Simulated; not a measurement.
Caution: the restricted solution is unstable towards spin-unrestricted or complex orbitals, so a lower solution exists and this singlet may not be the ground state.  By single points with PBE-D3(BJ)/def2-SVP this is an excited spin state. Its broken-symmetry solution at this geometry lies 0.24 eV above the relaxed state of multiplicity 3. def2 core potentials replace the inner electrons of Sn.

Species: neutral split-vacancy SnV centre in an H-ended diamond cluster, multiplicity 1 (charge 0, multiplicity 1).

Method: PBE-D3(BJ)/def2-SVP run with an electronic-structure code. No frequencies were computed at this level.

Input:
```yaml
crystal:
  periodic: [false, false, false]
  atoms:
    - { symbol: C, position_ang: [-1.3179, -1.3654, 0.4513] }
    - { symbol: C, position_ang: [-1.344, 0.4406, -1.34] }
    - { symbol: C, position_ang: [-0.466, 1.3353, 1.331] }
    - { symbol: C, position_ang: [0.4799, -1.3376, -1.3414] }
    - { symbol: C, position_ang: [1.3364, -0.454, 1.3291] }
    - { symbol: C, position_ang: [1.3353, 1.3425, -0.4478] }
    - { symbol: C, position_ang: [-2.2213, -0.4493, 1.3399] }
    - { symbol: C, position_ang: [-2.2154, 1.3431, -0.4504] }
    - { symbol: C, position_ang: [-1.3402, 0.4506, 2.2515] }
    - { symbol: C, position_ang: [-1.341, 2.2277, 0.4572] }
    - { symbol: C, position_ang: [-0.4547, -2.2353, 1.3485] }
    - { symbol: C, position_ang: [-0.44, 1.3386, -2.2237] }
    - { symbol: C, position_ang: [0.4184, -1.3296, 2.2225] }
    - { symbol: C, position_ang: [0.43, 2.2329, -1.3309] }
    - { symbol: C, position_ang: [1.3347, -2.2431, -0.4451] }
    - { symbol: C, position_ang: [1.3386, -0.4333, -2.2229] }
    - { symbol: C, position_ang: [2.2336, -1.3287, 0.4451] }
    - { symbol: C, position_ang: [2.2224, 0.451, -1.332] }
    - { symbol: C, position_ang: [-3.1255, 0.4373, 0.4494] }
    - { symbol: C, position_ang: [-0.4708, -0.4404, 3.1295] }
    - { symbol: C, position_ang: [-0.4622, 3.1233, -0.455] }
    - { symbol: C, position_ang: [0.4542, -3.1452, 0.438] }
    - { symbol: C, position_ang: [0.4538, 0.4567, -3.1445] }
    - { symbol: C, position_ang: [3.1192, -0.4441, -0.4515] }
    - { symbol: H, position_ang: [-1.9633, -1.9926, -0.1902] }
    - { symbol: H, position_ang: [-1.9897, -0.1816, -1.9789] }
    - { symbol: H, position_ang: [0.1913, 1.9613, 1.9973] }
    - { symbol: H, position_ang: [-0.1867, -1.9732, -1.9674] }
    - { symbol: H, position_ang: [1.9835, 0.1871, 1.9725] }
    - { symbol: H, position_ang: [1.972, 1.9922, 0.1809] }
    - { symbol: H, position_ang: [-2.8777, -1.0914, 1.9827] }
    - { symbol: H, position_ang: [-2.8659, 1.966, -1.1035] }
    - { symbol: H, position_ang: [-1.9792, 1.0981, 2.8806] }
    - { symbol: H, position_ang: [-1.977, 2.8678, 1.0909] }
    - { symbol: H, position_ang: [-1.0891, -2.865, 1.9725] }
    - { symbol: H, position_ang: [-1.0853, 1.9774, -2.8658] }
    - { symbol: H, position_ang: [1.0898, -1.9552, 2.888] }
    - { symbol: H, position_ang: [1.1025, 2.8506, -1.9821] }
    - { symbol: H, position_ang: [1.9739, -2.8679, -1.109] }
    - { symbol: H, position_ang: [1.9918, -1.0775, -2.8843] }
    - { symbol: H, position_ang: [2.8627, -1.9887, 1.0884] }
    - { symbol: H, position_ang: [2.8789, 1.1065, -1.9807] }
    - { symbol: H, position_ang: [-3.7565, -0.1942, -0.1761] }
    - { symbol: H, position_ang: [-3.7568, 1.0997, 1.0772] }
    - { symbol: H, position_ang: [0.1931, 0.1854, 3.7805] }
    - { symbol: H, position_ang: [-1.0801, -1.0913, 3.761] }
    - { symbol: H, position_ang: [0.1999, 3.7565, 0.1862] }
    - { symbol: H, position_ang: [-1.0819, 3.7881, -1.0887] }
    - { symbol: H, position_ang: [-0.1997, -3.7774, -0.2071] }
    - { symbol: H, position_ang: [1.0928, -3.7572, 1.0881] }
    - { symbol: H, position_ang: [-0.1909, -0.1945, -3.7623] }
    - { symbol: H, position_ang: [1.0723, 1.0814, -3.7626] }
    - { symbol: H, position_ang: [3.7572, 0.1887, 0.1873] }
    - { symbol: H, position_ang: [3.7617, -1.0797, -1.0903] }
    - { symbol: Sn, position_ang: [-0.0011, 0.007, 0.0073] }
basis:
  gaussian: { orbitals: def2-svp }
hamiltonian:
  xc: pbe
  dispersion: d3bj
relax:
  max_steps: 150
  f_tol: 0.02
scf:
  lower_state_search: light
```

Output:

```
Functional definition: PBE
5823 factors; their error is unknown
mean field evaluation 1: about -31097.4089 eV, gradient 1.4e2 eV
mean field evaluation 2: about -30824.1611 eV, gradient 3.7e2 eV
mean field evaluation 4: about -31141.3231 eV, gradient 4.2e1 eV
mean field evaluation 8: about -31144.5191 eV, gradient 2.0e1 eV
mean field evaluation 16: about -31145.6177 eV, gradient 3.8e0 eV
mean field evaluation 32: about -31145.3463 eV, gradient 4.8e-6 eV
mean field evaluation 64: about -31145.3198 eV, gradient 2.8e-2 eV
mean field -31145.34625954 eV, -1144.5703639644 hartree, gradient 4.8e-6 eV, S^2 0.000000; 3 other end points of the search recorded, 0 dependent functions left out
reference -31145.34631507 eV, -1144.5703660050 hartree; 98, 98 occupied and 414, 414 virtual orbitals, 5823 factors
relax step   1: F+E_penalty+E_count = -31148.27502695 eV  Δ(F+E_penalty+E_count) = +0.000e0 eV  max|allowed force component| = 5.221e0 eV/Å  Δτ_max = 0.0000 Å  (281 SCF iters, accepted)
these checks for a lower state are left out or cut short: starts, cluster_reference, orbital_swaps, neighbouring_geometries, increment
5823 factors; their error is unknown
mean field -31150.92183477 eV, -1144.7752625745 hartree, gradient 2.3e-5 eV, S^2 0.000000; 0 other end points of the search recorded, 0 dependent functions left out
reference -31150.92189057 eV, -1144.7752646251 hartree; 98, 98 occupied and 414, 414 virtual orbitals, 5823 factors
relax step   2: F+E_penalty+E_count = -31153.75667267 eV  Δ(F+E_penalty+E_count) = -5.482e0 eV  max|allowed force component| = 1.552e0 eV/Å  Δτ_max = 0.1944 Å  (57 SCF iters, accepted)
these checks for a lower state are left out or cut short: starts, cluster_reference, orbital_swaps, neighbouring_geometries, increment
5823 factors; their error is unknown
mean field evaluation 96: about -31152.6684 eV, gradient 6.4e-6 eV
mean field -31152.66844656 eV, -1144.8394493741 hartree, gradient 6.4e-6 eV, S^2 0.000000; 0 other end points of the search recorded, 0 dependent functions left out
reference -31152.66850301 eV, -1144.8394514483 hartree; 98, 98 occupied and 414, 414 virtual orbitals, 5823 factors
relax step   3: F+E_penalty+E_count = -31155.41405862 eV  Δ(F+E_penalty+E_count) = -1.657e0 eV  max|allowed force component| = 5.526e-1 eV/Å  Δτ_max = 0.1950 Å  (71 SCF iters, accepted)
these checks for a lower state are left out or cut short: starts, cluster_reference, orbital_swaps, neighbouring_geometries, increment
5823 factors; their error is unknown
mean field -31152.83941236 eV, -1144.8457322511 hartree, gradient 2.0e-5 eV, S^2 0.000000; 0 other end points of the search recorded, 0 dependent functions left out
reference -31152.83946900 eV, -1144.8457343328 hartree; 98, 98 occupied and 414, 414 virtual orbitals, 5823 factors
relax step   4: F+E_penalty+E_count = -31155.56294529 eV  Δ(F+E_penalty+E_count) = -1.489e-1 eV  max|allowed force component| = 3.410e-1 eV/Å  Δτ_max = 0.0682 Å  (57 SCF iters, accepted)
these checks for a lower state are left out or cut short: starts, cluster_reference, orbital_swaps, neighbouring_geometries, increment
5823 factors; their error is unknown
mean field -31152.87063566 eV, -1144.8468796864 hartree, gradient 1.3e-5 eV, S^2 0.000000; 0 other end points of the search recorded, 0 dependent functions left out
reference -31152.87069232 eV, -1144.8468817687 hartree; 98, 98 occupied and 414, 414 virtual orbitals, 5823 factors
relax step   5: F+E_penalty+E_count = -31155.59054237 eV  Δ(F+E_penalty+E_count) = -2.760e-2 eV  max|allowed force component| = 2.239e-1 eV/Å  Δτ_max = 0.0270 Å  (59 SCF iters, accepted)
these checks for a lower state are left out or cut short: starts, cluster_reference, orbital_swaps, neighbouring_geometries, increment
5823 factors; their error is unknown
mean field evaluation 128: about -31153.1575 eV, gradient 5.1e0 eV
mean field -31152.88386811 eV, -1144.8473659699 hartree, gradient 4.2e-5 eV, S^2 0.000000; 0 other end points of the search recorded, 0 dependent functions left out
reference -31152.88392471 eV, -1144.8473680500 hartree; 98, 98 occupied and 414, 414 virtual orbitals, 5823 factors
relax step   6: F+E_penalty+E_count = -31155.60377620 eV  Δ(F+E_penalty+E_count) = -1.323e-2 eV  max|allowed force component| = 1.384e-1 eV/Å  Δτ_max = 0.0384 Å  (56 SCF iters, accepted)
these checks for a lower state are left out or cut short: starts, cluster_reference, orbital_swaps, neighbouring_geometries, increment
5823 factors; their error is unknown
mean field -31152.88668782 eV, -1144.8474695925 hartree, gradient 3.0e-5 eV, S^2 0.000000; 0 other end points of the search recorded, 0 dependent functions left out
reference -31152.88674441 eV, -1144.8474716720 hartree; 98, 98 occupied and 414, 414 virtual orbitals, 5823 factors
relax step   7: F+E_penalty+E_count = -31155.60803245 eV  Δ(F+E_penalty+E_count) = -4.256e-3 eV  max|allowed force component| = 7.871e-2 eV/Å  Δτ_max = 0.0117 Å  (55 SCF iters, accepted)
these checks for a lower state are left out or cut short: starts, cluster_reference, orbital_swaps, neighbouring_geometries, increment
5823 factors; their error is unknown
mean field evaluation 160: about -31152.8869 eV, gradient 5.9e-3 eV
mean field -31152.88693426 eV, -1144.8474786489 hartree, gradient 3.1e-5 eV, S^2 0.000000; 0 other end points of the search recorded, 0 dependent functions left out
reference -31152.88699084 eV, -1144.8474807281 hartree; 98, 98 occupied and 414, 414 virtual orbitals, 5823 factors
relax step   8: F+E_penalty+E_count = -31155.60960246 eV  Δ(F+E_penalty+E_count) = -1.570e-3 eV  max|allowed force component| = 1.938e-2 eV/Å  Δτ_max = 0.0145 Å  (53 SCF iters, accepted)
5823 factors; their error is unknown
mean field evaluation 192: about -31150.4629 eV, gradient 2.7e1 eV
mean field -31152.88693426 eV, -1144.8474786489 hartree, gradient 1.3e-5 eV, S^2 0.000000; 4 other end points of the search recorded, 0 dependent functions left out
reference -31152.88699084 eV, -1144.8474807281 hartree; 98, 98 occupied and 414, 414 virtual orbitals, 5823 factors
Total energy: -31155.60965904 eV, -1144.9475369389 hartree
Atom 0 at    -1.506028    -1.472941     0.747454 Å, force    -0.007544    -0.002816    -0.012406 eV/Å
Atom 1 at    -1.507750     0.748013    -1.470895 Å, force    -0.007876    -0.007018    -0.015317 eV/Å
Atom 2 at    -0.746386     1.455060     1.455064 Å, force     0.007036     0.002776     0.013269 eV/Å
Atom 3 at     0.746349    -1.454948    -1.454909 Å, force    -0.005732    -0.001585    -0.011470 eV/Å
Atom 4 at     1.507802    -0.748202     1.470886 Å, force     0.008822     0.004678     0.015952 eV/Å
Atom 5 at     1.505983     1.473174    -0.747514 Å, force     0.010381     0.002610     0.013343 eV/Å
Atom 6 at    -2.368800    -0.440427     1.457066 Å, force    -0.006718     0.002455     0.005023 eV/Å
Atom 7 at    -2.370436     1.457220    -0.438523 Å, force    -0.008606     0.003896     0.006641 eV/Å
Atom 8 at    -1.475749     0.460887     2.365081 Å, force    -0.001570     0.002412    -0.004264 eV/Å
Atom 9 at    -1.477351     2.365352     0.462836 Å, force     0.005929    -0.012136     0.003323 eV/Å
Atom 10 at    -0.437278    -2.339703     1.438210 Å, force     0.002919     0.000704     0.001044 eV/Å
Atom 11 at    -0.439633     1.439678    -2.337625 Å, force     0.006955     0.010219    -0.019381 eV/Å
Atom 12 at     0.439595    -1.439766     2.337718 Å, force    -0.005139    -0.012115     0.017622 eV/Å
Atom 13 at     0.437171     2.339806    -1.438261 Å, force    -0.003229     0.000612    -0.001833 eV/Å
Atom 14 at     1.477435    -2.365468    -0.462880 Å, force    -0.011961     0.013651    -0.003275 eV/Å
Atom 15 at     1.475780    -0.460814    -2.364944 Å, force     0.001049    -0.005171     0.002544 eV/Å
Atom 16 at     2.370522    -1.457506     0.438427 Å, force     0.007984    -0.000948    -0.006417 eV/Å
Atom 17 at     2.368780     0.440489    -1.457031 Å, force     0.006017    -0.000224    -0.005806 eV/Å
Atom 18 at    -3.178004     0.448845     0.450353 Å, force     0.012155    -0.005795    -0.004354 eV/Å
Atom 19 at    -0.451541    -0.430089     3.146709 Å, force     0.008690     0.004439    -0.003202 eV/Å
Atom 20 at    -0.454126     3.148170    -0.428260 Å, force     0.003291    -0.003639    -0.003194 eV/Å
Atom 21 at     0.453986    -3.148114     0.428263 Å, force    -0.000835     0.003023     0.002033 eV/Å
Atom 22 at     0.451642     0.430019    -3.146682 Å, force    -0.011097    -0.001935     0.004426 eV/Å
Atom 23 at     3.177901    -0.448865    -0.450436 Å, force    -0.009630     0.005310     0.006931 eV/Å
Atom 24 at    -2.012960    -1.986371    -0.090118 Å, force     0.000270     0.004232     0.005926 eV/Å
Atom 25 at    -2.014754    -0.089483    -1.984422 Å, force     0.001959     0.007643     0.002257 eV/Å
Atom 26 at     0.087478     1.969978     1.969652 Å, force    -0.005391    -0.001165     0.001287 eV/Å
Atom 27 at    -0.087582    -1.969790    -1.969421 Å, force     0.004933     0.001153    -0.001803 eV/Å
Atom 28 at     2.015159     0.088884     1.984660 Å, force    -0.001505    -0.006314    -0.001929 eV/Å
Atom 29 at     2.013320     1.986804     0.089722 Å, force    -0.001356    -0.004239    -0.005991 eV/Å
Atom 30 at    -3.126057    -0.959895     2.095079 Å, force     0.001632    -0.001296     0.000591 eV/Å
Atom 31 at    -3.128570     2.095883    -0.956042 Å, force     0.003377    -0.004923    -0.005192 eV/Å
Atom 32 at    -2.137491     0.946030     3.126903 Å, force    -0.001675    -0.001800     0.004101 eV/Å
Atom 33 at    -2.139132     3.126055     0.949472 Å, force    -0.002260     0.005885    -0.002445 eV/Å
Atom 34 at    -0.946932    -3.100869     2.084164 Å, force     0.001232    -0.002177     0.000151 eV/Å
Atom 35 at    -0.948188     2.086331    -3.099186 Å, force    -0.003575    -0.004599     0.001645 eV/Å
Atom 36 at     0.948121    -2.086576     3.099229 Å, force     0.002759     0.005476    -0.002386 eV/Å
Atom 37 at     0.946505     3.101204    -2.084228 Å, force    -0.000817     0.000982    -0.000253 eV/Å
Atom 38 at     2.138793    -3.126371    -0.949749 Å, force     0.003250    -0.005493     0.002875 eV/Å
Atom 39 at     2.137580    -0.946214    -3.126553 Å, force     0.001611     0.002552    -0.004869 eV/Å
Atom 40 at     3.128852    -2.096029     0.955817 Å, force    -0.003709     0.004862     0.005489 eV/Å
Atom 41 at     3.125961     0.960114    -2.095042 Å, force    -0.001585     0.000189    -0.000292 eV/Å
Atom 42 at    -3.781930    -0.211288    -0.209424 Å, force    -0.003801     0.002387    -0.000845 eV/Å
Atom 43 at    -3.900355     1.044724     1.047405 Å, force    -0.001574    -0.000102     0.002122 eV/Å
Atom 44 at     0.219097     0.233923     3.733264 Å, force     0.000286    -0.001962     0.003615 eV/Å
Atom 45 at    -1.019754    -1.031251     3.889415 Å, force     0.000554    -0.003772     0.000492 eV/Å
Atom 46 at     0.216099     3.736422     0.234621 Å, force    -0.000857     0.001903     0.001267 eV/Å
Atom 47 at    -1.023786     3.889274    -1.029999 Å, force     0.001307     0.003463    -0.003345 eV/Å
Atom 48 at    -0.216055    -3.736382    -0.234784 Å, force     0.000123    -0.001994    -0.000449 eV/Å
Atom 49 at     1.023761    -3.889154     1.029971 Å, force    -0.002252    -0.004001     0.003889 eV/Å
Atom 50 at    -0.219070    -0.233927    -3.733205 Å, force     0.000053     0.001426    -0.003865 eV/Å
Atom 51 at     1.019653     1.031398    -3.889354 Å, force     0.000353     0.003117    -0.000687 eV/Å
Atom 52 at     3.781806     0.211090     0.209561 Å, force     0.003646    -0.001969     0.000241 eV/Å
Atom 53 at     3.900378    -1.044615    -1.047480 Å, force     0.001199     0.000258    -0.002450 eV/Å
Atom 54 at     0.000190     0.000231     0.000168 Å, force     0.000522    -0.003123    -0.000381 eV/Å
Dipole moment:    -0.000289     0.000189     0.000011 e Å
```

Cost: very roughly 18 core-minutes.
